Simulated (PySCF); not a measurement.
**Radial density of Pu⁷⁴⁺ (plutonium, charge +74)**

M06-2X, [Ar] 3d2, high-spin 3F determinant. All numbers are calculated (PySCF 2.14, the non-relativistic Hamiltonian (point nucleus), in an uncontracted even-tempered set (16 s from 25 bohr⁻², ratio 2.5; 10 p from 33 bohr⁻², ratio 2.5; 7 d from 33 bohr⁻², ratio 2.5; 4 f from 110 bohr⁻², ratio 2.7; 3 g from 170 bohr⁻², ratio 2.7)).

| r (bohr) | 4πr²ρ (e/bohr) | 4πr²(ρα − ρβ) |
| --- | --- | --- |
| 0.000266 | 0.5044 | 0.0000 |
| 0.000447 | 1.379 | 0.0000 |
| 0.000751 | 3.685 | -0.0001 |
| 0.00126 | 9.468 | -0.0001 |
| 0.00213 | 22.78 | -0.0004 |
| 0.00358 | 49.12 | -0.0008 |
| 0.00601 | 88.30 | -0.0012 |
| 0.0101 | 119.2 | 0.0014 |
| 0.0170 | 115.2 | 0.0468 |
| 0.0286 | 124.4 | 0.5583 |
| 0.0481 | 156.0 | 4.0597 |
| 0.0810 | 85.71 | 14.1324 |
| 0.136 | 86.66 | 14.6720 |
| 0.229 | 20.05 | 2.0318 |
| 0.385 | 0.1918 | 0.0174 |

A non-relativistic calculation at this Z misses sizeable relativistic shifts. Spin-orbit coupling is strong in this species (close to jj coupling), so the high-spin LS determinant is a model state, not a physical level.
